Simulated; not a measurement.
Valence configurations of the americium ion Am+ (all share [Rn]). All-electron calculation, Dirac Kohn-Sham, PBEsol, spin-unpolarised, spherical densities, point nucleus; open shells fill j = l - 1/2 first. Program: a radial shooting solver on a logarithmic mesh with Libxc functionals. Energies are relative to 5f7 7s1; eigenvalues in eV.

[
 {"valence": "5f7 7s1", "E (eV)": "0.000", "e(5f5/2)": "-9.049", "e(5f7/2)": "-7.903", "e(6d3/2)": "-", "e(7p1/2)": "-", "e(7s1/2)": "-9.018"},
 {"valence": "5f6.5 6d0.5 7s1", "E (eV)": "0.672", "e(5f5/2)": "-10.665", "e(5f7/2)": "-9.476", "e(6d3/2)": "-7.617", "e(7p1/2)": "-", "e(7s1/2)": "-9.362"},
 {"valence": "5f7 6d0.5 7s0.5", "E (eV)": "1.002", "e(5f5/2)": "-8.425", "e(5f7/2)": "-7.284", "e(6d3/2)": "-6.635", "e(7p1/2)": "-", "e(7s1/2)": "-8.683"},
 {"valence": "5f7 7s0.5 7p0.5", "E (eV)": "1.637", "e(5f5/2)": "-9.571", "e(5f7/2)": "-8.424", "e(6d3/2)": "-", "e(7p1/2)": "-6.061", "e(7s1/2)": "-9.340"},
 {"valence": "5f7 6d1", "E (eV)": "2.047", "e(5f5/2)": "-7.841", "e(5f7/2)": "-6.704", "e(6d3/2)": "-6.234", "e(7p1/2)": "-", "e(7s1/2)": "-"},
 {"valence": "5f8", "E (eV)": "2.423", "e(5f5/2)": "-5.202", "e(5f7/2)": "-4.154", "e(6d3/2)": "-", "e(7p1/2)": "-", "e(7s1/2)": "-"},
 {"valence": "5f6 6d1.5 7s0.5", "E (eV)": "2.658", "e(5f5/2)": "-11.650", "e(5f7/2)": "-", "e(6d3/2)": "-7.700", "e(7p1/2)": "-", "e(7s1/2)": "-9.332"},
 {"valence": "5f7 7p1", "E (eV)": "3.278", "e(5f5/2)": "-10.087", "e(5f7/2)": "-8.936", "e(6d3/2)": "-", "e(7p1/2)": "-6.358", "e(7s1/2)": "-"},
 {"valence": "5f6 6d0.5 7s0.5 7p1", "E (eV)": "4.759", "e(5f5/2)": "-14.116", "e(5f7/2)": "-", "e(6d3/2)": "-9.423", "e(7p1/2)": "-6.994", "e(7s1/2)": "-10.625"},
 {"valence": "5f6 6d1 7p1", "E (eV)": "5.395", "e(5f5/2)": "-13.377", "e(5f7/2)": "-", "e(6d3/2)": "-8.944", "e(7p1/2)": "-6.743", "e(7s1/2)": "-"}
]

NIST lists [Rn] 5f7 7s1 as the ground configuration; this level of theory agrees among the configurations tried. The energies are those of spherical spin-averaged densities, not of single terms.

Cost: 10 timed runs behind this took 0.3 to 0.35 s of wall time each (median 0.33 s), on one thread of Arm Neoverse N1. The hosts were shared with other jobs.
